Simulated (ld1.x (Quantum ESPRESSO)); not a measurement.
# How hard is this lawrencium (Lr) TM potential?

Lr (Z = 103), norm-conserving Troullier–Martins (Kleinman–Bylander form), made with ld1.x (Quantum ESPRESSO) 7.5 (PBEsol, fully relativistic). Core [Xe] 4f14 5d10 5f14, reference 6s2 6p6 6d1 7s2 7p0. Waves: 6s (bound): rc 1.35 bohr; 6p (bound): rc 2.55 bohr; 6d (bound): rc 3.30 bohr. Local part: the d channel. Core correction: Bessel-smoothed model core, default radius (core density twice the valence density).

Open shells are filled in proportion to 2j + 1 (rel_dist='average').

Occupied shells without a wave of their own: 7s. They enter only through the test configuration that unscreens the potential, and ld1.x also counts them in the model core charge.

The pseudo-atom Hamiltonian at the reference potential is diagonalised in spherical Bessel functions j_l(qr) that vanish at 20 bohr, with q² up to the cutoff. All-electron valence levels (Ry): 6s -5.1822, 7s -0.3841, 6p1/2 -3.2542, 7p1/2 -0.1295, 6p3/2 -1.9000, 7p3/2 -0.0666, 6d3/2 -0.1280, 6d5/2 -0.0816.

How do the lowest levels (Ry) of each channel move with the cutoff, and are there ghosts?

```csv
cutoff (Ry),s #1,s #2,s #3,p1/2 #1,p1/2 #2,p3/2 #1,p3/2 #2,d3/2 #1,d5/2 #1,d5/2 #2,f #1,f #2,Σ f·Δε (mRy)
8,-4.5506,-0.4204,-0.0132,-2.7514,-0.0954,-1.8234,-0.0610,-0.0746,-0.0746,0.0546,0.0944,0.2129,2640.9
18,-4.8414,-0.4375,-0.0157,-3.2471,-0.1336,-1.8994,-0.0692,-0.0982,-0.0982,0.0524,0.0944,0.2129,705.9
40,-5.1222,-0.4411,-0.0158,-3.2540,-0.1342,-1.9000,-0.0693,-0.0982,-0.0982,0.0524,0.0944,0.2129,121.1
60,-5.1560,-0.4414,-0.0158,-3.2541,-0.1342,-1.9000,-0.0693,-0.0982,-0.0982,0.0524,0.0944,0.2129,52.9
110,-5.1797,-0.4415,-0.0158,-3.2541,-0.1342,-1.9000,-0.0693,-0.0982,-0.0982,0.0524,0.0944,0.2129,5.0
180,-5.1821,-0.4416,-0.0158,-3.2541,-0.1342,-1.9000,-0.0693,-0.0982,-0.0982,0.0524,0.0944,0.2129,0.3
400,-5.1822,-0.4416,-0.0158,-3.2541,-0.1342,-1.9000,-0.0693,-0.0982,-0.0982,0.0524,0.0944,0.2129,0.0
```

Result: no extra level below or beside the all-electron valence levels (s, p1/2, p3/2, d3/2, d5/2, f tested); 10 mRy is reached at 80 Ry and 1 mRy at 140 Ry.

The potential misses its own reference levels by up to 0.8 eV. ld1.x takes every shell without a wave as core, so the model core holds the 7s electrons as well and exchange and correlation see them twice. This cancels in the reference configuration, but the file is broken for other ones, and its errors say nothing about a proper core correction. Its largest configuration-test error is -4771 meV.

Run time: the calculation behind this took 3.2 s (wall time) on one thread (processor not recorded).
